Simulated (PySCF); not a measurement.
The numbers are results of PySCF 2.14.0 with PBE-D3(BJ)/def2-TZVP // B3LYP-D3(BJ)/def2-TZVP, not measurements. Isolated molecules, 0 K electronic values unless said otherwise. One relaxed conformer stands for a flexible species; it need not be the lowest. Delta-SCF ions had no search for a lower state. Excitations are Tamm–Dancoff values on a coarser integration grid. The basis has no diffuse functions, so Rydberg states are missing or too high.

Reference species (SMILES): `O(C)C(C=C)=C` (C–C–C–O torsion 0°, C–C–O–C torsion 0°) (neutral, multiplicity 1).

| Property | Value |
|---|---|
| HOMO | -5.41 eV |
| S1 excitation (TDA) | 5.09 eV |
| vertical ionisation energy (Delta-SCF) | 8.29 eV |

Changed species: `O(C)/C=C\C=C` (C–C–C–C torsion -180°, C–C–O–C torsion 180°).

Question: Give the shifts of the HOMO, S1 excitation (TDA) and vertical ionisation energy (Delta-SCF).

Answer: the HOMO increases by 0.49 eV, to -4.92 eV; the S1 excitation (TDA) rises by 0.13 eV, to 5.22 eV; the vertical ionisation energy (Delta-SCF) falls by 0.54 eV, to 7.75 eV.
